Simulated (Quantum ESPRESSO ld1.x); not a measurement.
Input file for ld1.x (Quantum ESPRESSO 7.5):

```
 &input
    zed=94.0,
    iswitch=1,
    rel=1,
    lsd=1,
    dft='PW',
    config='[Xe] 4f14 5d10 5f6 6s1.75 6p6 6f0.25',
    verbosity='high',
    prefix='ld1',
    max_out_wfc=37,
    file_charge='ld1.rho',
 /
```

Command: `OMP_NUM_THREADS=1 ld1.x < ld1.in > ld1.out`

It prints:

```
     Program LD1 v.7.5 starts

     --------------------------- All-electron run ----------------------------

     scalar relativistic calculation

     atomic number is 94.00
     dft =PW   lsd =1 sic =0 latt =0  beta=0.20 tr2=1.0E-14
     Exchange-correlation= PW
                           (   1   4   0   0   0   0   0)
     mesh =2145 r(mesh) = 100.35413 a.u. xmin = -8.00 dx = 0.00800
     1 Ry =  13.60569312 eV, c = 137.03599908

     n l     nl                  e(Ry)          e(Ha)          e(eV)
     1 0     1S 1( 1.00)   -8991.484148234   -4495.742074117-122335.3740411
     2 0     2S 1( 1.00)   -1695.954481017    -847.977240509 -23074.6362193
     2 1     2P 1( 3.00)   -1397.577882904    -698.788941452 -19015.0157903
     3 0     3S 1( 1.00)    -431.885668039    -215.942834019  -5876.1038636
     3 1     3P 1( 3.00)    -349.566710910    -174.783355455  -4756.0973947
     4 0     4S 1( 1.00)    -112.107504086     -56.053752043  -1525.3002974
     4 1     4P 1( 3.00)     -85.256517431     -42.628258715  -1159.9740129
     3 2     3D 1( 5.00)    -280.737532181    -140.368766090  -3819.6287110
     5 0     5S 1( 1.00)     -25.974555026     -12.987277513   -353.4018247
     5 1     5P 1( 3.00)     -17.576905303      -8.788452651   -239.1459796
     4 2     4D 1( 5.00)     -59.148006054     -29.574003027   -804.7496192
     4 3     4F 1( 7.00)     -31.753608416     -15.876804208   -432.0298517
     5 2     5D 1( 5.00)      -9.001644130      -4.500822065   -122.4736076
     5 3     5F 1( 6.00)      -1.364141025      -0.682070513    -18.5600842
     6 0     6S 1( 1.00)      -4.846273320      -2.423136660    -65.9369076
     6 1     6P 1( 3.00)      -2.846290754      -1.423145377    -38.7257585
     6 3     6F 1( 0.25)      -0.374912181      -0.187456090     -5.1009401
     1 0     1S 2( 1.00)   -8991.482727996   -4495.741363998-122335.3547178
     2 0     2S 2( 1.00)   -1695.951450374    -847.975725187 -23074.5949853
     2 1     2P 2( 3.00)   -1397.575099186    -698.787549593 -19014.9779159
     3 0     3S 2( 1.00)    -431.842993571    -215.921496785  -5875.5232478
     3 1     3P 2( 3.00)    -349.522556531    -174.761278266  -4755.4966437
     4 0     4S 2( 1.00)    -112.074861531     -56.037430765  -1524.8561728
     4 1     4P 2( 3.00)     -85.226172003     -42.613086001  -1159.5611423
     3 2     3D 2( 5.00)    -280.701824612    -140.350912306  -3819.1428847
     5 0     5S 2( 1.00)     -25.828872332     -12.914436166   -351.4197107
     5 1     5P 2( 3.00)     -17.391300362      -8.695650181   -236.6206957
     4 2     4D 2( 5.00)     -59.114798139     -29.557399069   -804.2978025
     4 3     4F 2( 7.00)     -31.707550964     -15.853775482   -431.4032081
     5 2     5D 2( 5.00)      -8.775985008      -4.387992504   -119.4033589
     5 3     5F 2( 0.00)      -1.135540331      -0.567770166    -15.4498133
     6 0     6S 2( 0.75)      -4.609426758      -2.304713379    -62.7144459
     6 1     6P 2( 3.00)      -2.662397422      -1.331198711    -36.2237623
     6 3     6F 2( 0.00)      -0.353160520      -0.176580260     -4.8049937

     final scf error:  9.3E-15 reached in  38 iterations

     Etot =  -59110.809444 Ry,  -29555.404722 Ha, -804243.533550 eV
     Total magnetization:    6.50 Bohr mag.

     Ekin =   70266.861246 Ry,   35133.430623 Ha,  956029.350831 eV
     Encl = -150270.215674 Ry,  -75135.107837 Ha,-2044530.439985 eV
     Eh   =   21844.960413 Ry,   10922.480206 Ha,  297215.827657 eV
     Exc  =    -952.415429 Ry,    -476.207715 Ha,  -12958.272054 eV

     normalization and overlap integrals

     s(1S/1S) =  1.000000  <r> =   0.0132  <r2> =    0.0002  r(max) =   0.0078
     s(1S/2S) = -0.057232
     s(1S/3S) = -0.024971
     s(1S/4S) = -0.012731
     s(1S/5S) = -0.006464
     s(1S/6S) = -0.002894
     s(2S/2S) =  1.000000  <r> =   0.0554  <r2> =    0.0037  r(max) =   0.0467
     s(2S/3S) = -0.016523
     s(2S/4S) = -0.008005
     s(2S/5S) = -0.004015
     s(2S/6S) = -0.001792
     s(2P/2P) =  1.000000  <r> =   0.0520  <r2> =    0.0033  r(max) =   0.0401
     s(2P/3P) = -0.012354
     s(2P/4P) = -0.005711
     s(2P/5P) = -0.002742
     s(2P/6P) = -0.001090
     s(3S/3S) =  1.000000  <r> =   0.1431  <r2> =    0.0235  r(max) =   0.1322
     s(3S/4S) = -0.005962
     s(3S/5S) = -0.002870
     s(3S/6S) = -0.001270
     s(3P/3P) =  1.000000  <r> =   0.1480  <r2> =    0.0254  r(max) =   0.1354
     s(3P/4P) = -0.004867
     s(3P/5P) = -0.002243
     s(3P/6P) = -0.000885
     s(4S/4S) =  1.000000  <r> =   0.3093  <r2> =    0.1079  r(max) =   0.2943
     s(4S/5S) = -0.002111
     s(4S/6S) = -0.000909
     s(4P/4P) =  1.000000  <r> =   0.3343  <r2> =    0.1269  r(max) =   0.3162
     s(4P/5P) = -0.001689
     s(4P/6P) = -0.000650
     s(3D/3D) =  1.000000  <r> =   0.1347  <r2> =    0.0212  r(max) =   0.1109
     s(3D/4D) = -0.003580
     s(3D/5D) = -0.001461
     s(5S/5S) =  1.000000  <r> =   0.6392  <r2> =    0.4567  r(max) =   0.6094
     s(5S/6S) = -0.000609
     s(5P/5P) =  1.000000  <r> =   0.7218  <r2> =    0.5847  r(max) =   0.6762
     s(5P/6P) = -0.000427
     s(4D/4D) =  1.000000  <r> =   0.3464  <r2> =    0.1380  r(max) =   0.3188
     s(4D/5D) = -0.001231
     s(4F/4F) =  1.000000  <r> =   0.3406  <r2> =    0.1355  r(max) =   0.2760
     s(4F/5F) = -0.000601
     s(4F/6F) = -0.000090
     s(5D/5D) =  1.000000  <r> =   0.8451  <r2> =    0.8111  r(max) =   0.7624
     s(5F/5F) =  1.000000  <r> =   1.3456  <r2> =    2.2263  r(max) =   0.9927
     s(5F/6F) = -0.000048
     s(6S/6S) =  1.000000  <r> =   1.4073  <r2> =    2.2115  r(max) =   1.2927
     s(6P/6P) =  1.000000  <r> =   1.7408  <r2> =    3.4039  r(max) =   1.5538
     s(6F/6F) =  1.000000  <r> =   6.8183  <r2> =   51.9295  r(max) =   6.2010
     s(1S/1S) =  1.000000  <r> =   0.0132  <r2> =    0.0002  r(max) =   0.0078
     s(1S/2S) = -0.057232
     s(1S/3S) = -0.024972
     s(1S/4S) = -0.012730
     s(1S/5S) = -0.006484
     s(1S/6S) = -0.002860
     s(2S/2S) =  1.000000  <r> =   0.0554  <r2> =    0.0037  r(max) =   0.0467
     s(2S/3S) = -0.016524
     s(2S/4S) = -0.008004
     s(2S/5S) = -0.004027
     s(2S/6S) = -0.001771
     s(2P/2P) =  1.000000  <r> =   0.0520  <r2> =    0.0033  r(max) =   0.0401
     s(2P/3P) = -0.012355
     s(2P/4P) = -0.005711
     s(2P/5P) = -0.002754
     s(2P/6P) = -0.001060
     s(3S/3S) =  1.000000  <r> =   0.1431  <r2> =    0.0235  r(max) =   0.1322
     s(3S/4S) = -0.005962
     s(3S/5S) = -0.002879
     s(3S/6S) = -0.001255
     s(3P/3P) =  1.000000  <r> =   0.1479  <r2> =    0.0254  r(max) =   0.1354
     s(3P/4P) = -0.004867
     s(3P/5P) = -0.002252
     s(3P/6P) = -0.000860
     s(4S/4S) =  1.000000  <r> =   0.3093  <r2> =    0.1079  r(max) =   0.2943
     s(4S/5S) = -0.002117
     s(4S/6S) = -0.000898
     s(4P/4P) =  1.000000  <r> =   0.3343  <r2> =    0.1268  r(max) =   0.3162
     s(4P/5P) = -0.001696
     s(4P/6P) = -0.000632
     s(3D/3D) =  1.000000  <r> =   0.1347  <r2> =    0.0212  r(max) =   0.1109
     s(3D/4D) = -0.003580
     s(3D/5D) = -0.001469
     s(5S/5S) =  1.000000  <r> =   0.6379  <r2> =    0.4548  r(max) =   0.6094
     s(5S/6S) = -0.000604
     s(5P/5P) =  1.000000  <r> =   0.7198  <r2> =    0.5816  r(max) =   0.6762
     s(5P/6P) = -0.000417
     s(4D/4D) =  1.000000  <r> =   0.3464  <r2> =    0.1379  r(max) =   0.3188
     s(4D/5D) = -0.001237
     s(4F/4F) =  1.000000  <r> =   0.3404  <r2> =    0.1354  r(max) =   0.2760
     s(4F/5F) = -0.000589
     s(4F/6F) = -0.000093
     s(5D/5D) =  1.000000  <r> =   0.8423  <r2> =    0.8063  r(max) =   0.7624
     s(5F/5F) =  1.000000  <r> =   1.4010  <r2> =    2.4626  r(max) =   0.9927
     s(5F/6F) = -0.000049
     s(6S/6S) =  1.000000  <r> =   1.4190  <r2> =    2.2510  r(max) =   1.2927
     s(6P/6P) =  1.000000  <r> =   1.7727  <r2> =    3.5350  r(max) =   1.5663
     s(6F/6F) =  1.000000  <r> =   7.1170  <r2> =   56.6018  r(max) =   6.4540

     ------------------------ End of All-electron run ------------------------
```

Run on one thread of a shared host, so times are rough (Intel(R) Xeon(R) Processor @ 2.60GHz): 0.98 s of CPU time, 1 s wall, 38 iterations on 2145 mesh points.
